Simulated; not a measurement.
Exchange energies: the exact (Fock) value of the Kohn-Sham orbitals and density-functional approximations, as 100 (|E| - |E exact|)/|E exact|, negative where the magnitude is too small. Species: N [He] 2s2 2p3; Sn3+ [Kr] 4d10 5s1. Calculated with a radial shooting solver on a logarithmic mesh with Libxc functionals: non-relativistic Kohn-Sham, PBE, spin-polarised, spherical densities, point nucleus. Every spin shell is full or empty, so the densities are truly spherical. Functionals are evaluated on that one density, not self-consistently.

functional              N      Sn3+
exact (hartree)  -6.57138  -158.041
LDA                -10.54     -4.88
B88                 +0.03     +0.01
PBEsol              -4.36     -2.29
revPBE              +0.22     -0.30
RPBE                +0.47     -0.25
PW91                -0.25     -0.03
AM05                -8.62     -4.54
B86b                +0.13     -0.02
G96                 +0.04     +0.33
EV93                +3.22     -0.29
APBE                +0.76     +0.29
TPSS                +0.51     -0.30
SCAN                +0.16     +0.16
r2SCAN              +0.04     -0.11
MVS                 -0.12     +0.07

Of two timed runs behind this, the shorter took 0.16 s of wall time and the longer 0.3 s, on one thread (processor not recorded).
